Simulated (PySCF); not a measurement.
## Radial density of Pu⁵⁴⁺ (plutonium, charge +54)

TPSSh, [Kr] 4d4, high-spin 5D determinant. All numbers are calculated (PySCF 2.14, the spin-free X2C one-electron Hamiltonian (Gaussian nucleus), in an even-tempered Gaussian basis (18 s from 7.7 bohr⁻², ratio 2.5; 14 p from 10 bohr⁻², ratio 2.5; 8 d from 10 bohr⁻², ratio 2.5; 4 f from 43 bohr⁻², ratio 2.7; 3 g from 64 bohr⁻², ratio 2.7)).

| r (bohr) | 4πr²ρ (e/bohr) | 4πr²(ρα − ρβ) |
| --- | --- | --- |
| 0.0123 | 127.9 | 0.0106 |
| 0.0206 | 127.0 | 0.1347 |
| 0.0347 | 180.2 | 1.1098 |
| 0.0584 | 153.4 | 5.0254 |
| 0.0982 | 161.1 | 6.6625 |
| 0.165 | 104.6 | 0.3005 |
| 0.278 | 62.93 | 17.7607 |
| 0.467 | 11.19 | 3.7818 |
| 0.786 | 0.03553 | 0.0172 |

Densities and radii are taken from the X2C orbitals without a picture-change correction, which distorts them close to the nucleus.

Spin-orbit coupling is strong in this species (close to jj coupling), so the high-spin LS determinant is a model state, not a physical level.
